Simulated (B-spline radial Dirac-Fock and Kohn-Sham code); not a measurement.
## Auger decay of the 3d5/2 hole in At⁴⁺

System: astatine as At⁴⁺, [Xe] 4f14 5d10 6s2 6p1.

Input file task.json (cfg lists n, l and occupation; rrms is the nuclear radius in fm):

```json
{"items": [{
  "Z": 85,
  "q": 4,
  "cfg": [[1, 0, 2], [2, 0, 2], [2, 1, 6], [3, 0, 2], [3, 1, 6], [3, 2, 10], [4, 0, 2], [4, 1, 6], [4, 2, 10], [4, 3, 14], [5, 0, 2], [5, 1, 6], [5, 2, 10], [6, 0, 2], [6, 1, 1]],
  "A": 210,
  "rrms": 5.5391,
  "do": ["binding", "quiet", "decay"],
  "holes": ["K", "L1", "L2", "L3", "M1", "M2", "M3", "M4", "M5", "N1", "N2", "N3", "N4", "N5", "N6", "N7"]
}]}
```

Launch: `python xray_run.py task.json out`

Method: independent-particle rates on relativistic LDA orbitals of the hole state (multipoles up to L = 3, Coulomb Auger matrix elements, transition energies from Dirac-Fock). Computed with a radial atomic solver. Kinetic energies are configuration averages from the vacuum level; the two-hole energies are estimated from single-hole states.

```tsv
transition	kinetic energy (eV)	width (meV)	share (%)
M5-N2N3	1029.8	15.3	0.5
M5-N1N5	1144.4	102	3.5
M5-N2N5	1283.4	104	3.6
M5-N3N5	1434.6	155	5.4
M5-N1N7	1447.7	48.5	1.7
M5-N2N7	1587.4	27.2	0.9
M5-N4N5	1658.4	220	7.6
M5-N5N5	1686.7	244	8.5
M5-N3O5	1915.8	16.2	0.6
M5-N4N7	1962.8	124	4.3
M5-N5N6	1984.3	193	6.7
M5-N5N7	1992.8	311	10.8
M5-N5O1	2002.2	20.0	0.7
M5-N5O2	2055.1	20.9	0.7
M5-N5O3	2086.4	31.3	1.1
M5-N4O5	2142.6	23.3	0.8
M5-N5O4	2165.7	32.6	1.1
M5-N5O5	2170.3	62.1	2.2
M5-N6N6	2282.9	16.2	0.6
M5-N6N7	2288.3	516	17.9
M5-N7N7	2295.5	353	12.3
M5-N6O5	2468.3	19.3	0.7
M5-N7O4	2470.2	17.3	0.6
M5-N7O5	2474.7	36.9	1.3
```

The listed channels hold 94 % of the non-radiative rate. Summed by principal shells, of 2.88 eV in all: MNN 87.3 %, MNO 11.8 %, MOO 0.6 %, MNP 0.3 %.
